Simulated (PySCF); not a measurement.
Species: C5H10F2OSi.
Numbering: `[CH3:1][C@@H:2]1[CH2:3][SiH2:4][C@H:5]([F:6])[C@@H:7]([F:8])[O:9]1`

Lines to be assigned: C 1s: 290.34 (area 1), 290.72 (area 1), 292.33 (area 1), 292.48 (area 1), 294.51 (area 1) eV; O 1s: 538.70 eV; F 1s: 692.36 (area 1), 692.57 (area 1) eV; Si 1s: 1846.43 eV; Si 2p3/2: 106.69 eV.

Method: delta-SCF UKS SCAN, pcX-2 on the ionised atom, pcseg-1 elsewhere, spin-free X2C (PySCF). Geometry: PBE0-D3(BJ)/def2-SVP, one conformer, isolated molecule.

(1) Which fluorine gives which F 1s line?

## Answers

(1) 692.36 eV: F6 (alkyl fluorine); 692.57 eV: F8 (alkyl fluorine). The 2 F 1s values lie within 0.21 eV of each other; Gaussian lines of 0.5 eV full width would blend them into one maximum.

Bonded neighbours of each site: C1: C and 3 H; C2: O, 2 C and H; C3: C, 2 H and Si; Si4: 2 C and 2 H; C5: F, C, H and Si; F6: C; C7: F, O, C and H; F8: C; O9: 2 C.

Task: Which photon energy gives electrons from C 1s of C1 a kinetic energy of 200 eV, and what is their de Broglie wavelength?

Result: hν = 290.72 + 200 = 490.72 eV, recoil neglected; λ = 12.264 Å/√(E/eV) = 0.87 Å.

The 2p values add to the ΔSCF energy of one spin-free hole a correction within the shell (spin–orbit coupling, ligand field). 2p1/2 minus 2p3/2 (ligand field included): Si 0.62 eV.

The run took 6.0 min on one thread, Arm Neoverse N1 (aarch64), shared host, and the process peaked at 0.68 GiB of memory.
